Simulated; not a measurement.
Reactions of `[NH2][GaH][SiH2]C=O`.

Computed with an electronic-structure code on PBE0-D4/def2-TZVP structures; ΔE is electronic, products minus reactants. CBS: MP2 limit from def2 TZ/QZ plus the TZ coupled-cluster correction, frozen cores. This one scheme is used for every species. For Ga outer-core shells are correlated without core-valence functions, which leaves a few kJ/mol of doubt a bond. Scalar relativity is left out up to krypton. Each species was taken in one conformer, which may not be the lowest.

Q: Order these by ΔE at CCSD(T)/CBS, lowest first. (Estimate.)
A. `[NH2][GaH][SiH2]C=O` + `BC` → `BCC=O` + `[NH2][GaH][SiH3]`
B. `[NH2][GaH][SiH2]C=O` + `[AlH2][SiH3]` → `O=C[SiH2][SiH2][AlH2]` + `[NH2][GaH2]`
C. `[NH2][GaH][SiH2]C=O` + CH₃SH → `O=C[SiH2]CS` + `[NH2][GaH2]`
D. `[NH2][GaH][SiH2]C=O` + `O[SiH3]` → `O=C[SiH2]O[SiH3]` + `[NH2][GaH2]`
E. `[NH2][GaH][SiH2]C=O` + HCl → `O=C[SiH2]Cl` + `[NH2][GaH2]`
F. `[NH2][GaH][SiH2]C=O` + `C#CCO` → `C#CCOC=O` + `[NH2][GaH][SiH3]`

A: D (-90.1 kJ/mol), E (-69.9 kJ/mol), F (-58.7 kJ/mol), A (-12.9 kJ/mol), B (+8.9 kJ/mol), C (+21.4 kJ/mol).

Largest T1 diagnostic: 0.016, for `[NH2][GaH][SiH2]C=O`.

Wall times of runs on species here: PBE0-D4/def2-TZVP vibrational analysis (10 runs), 1.5 s to 1.8 min each. They ran on 2 to 4 threads of various AMD EPYC, Arm Neoverse and Intel Xeon processors (where recorded). Some shared hosts; development build.
